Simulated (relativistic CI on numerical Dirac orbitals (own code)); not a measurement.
# Radial parameters of Ac5+

Method of calculation: Dirac-Coulomb-Breit CI, KLI orbitals optimised for each configuration, a model potential for QED, valence Slater integrals scaled by 0.85, P86 correlation energy added to each configuration (own radial code, finite nucleus).

Slater integrals F^k, G^k are unscaled and averaged over j, outside the closed core [Xe] 4f14 5d10; ζ comes from projecting the Hamiltonian with its Breit term on Σ l·s of the shell.

- 6s²6p⁴: F^2(6p,6p) = 59161, ζ(6p) = 42984 cm⁻¹; <r>(6p) = 1.831, <r^2>(6p) = 3.737 (bohr units).
- 6s6p⁵: G^1(6s,6p) = 73935, ζ(6p) = 42535 cm⁻¹; <r>(6s) = 1.553, <r^2>(6s) = 2.683, <r>(6p) = 1.827, <r^2>(6p) = 3.72 (bohr units).
- 6s²6p³6d: F^2(6p,6p) = 59408, ζ(6p) = 43880, F^2(6p,6d) = 46272, G^1(6p,6d) = 50328, G^3(6p,6d) = 32364, ζ(6d) = 2686.5 cm⁻¹; <r>(6p) = 1.821, <r^2>(6p) = 3.699, <r>(6d) = 2.395, <r^2>(6d) = 6.4 (bohr units).

Averages of the first 10 configurations, taken without configuration mixing, which lowers the lowest level and can move excited configurations by several eV; other configurations of the list can lie among them:

```
Configuration  Parity  States  Average energy above the lowest level (eV)
       6s²6p⁴    even      15                                         6.5
        6s6p⁵     odd      12                                        30.6
     6s²6p³6d     odd     200                                        31.8
     6s²6p³5f    even     280                                        27.6
          6p⁶    even       1                                        57.5
     6s²6p³6f    even     280                                        51.4
      6s6p⁴6d    even     300                                        55.1
     6s²6p³7s     odd      40                                        35.9
     6s²6p³6g     odd     360                                        63.6
   6s²6p²5f6d     odd    2100                                        52.5
```

The run behind this took 2.1 s of wall time on one thread of Intel Xeon 6975P-C (Granite Rapids). The host was shared with other jobs, which can slow a run.
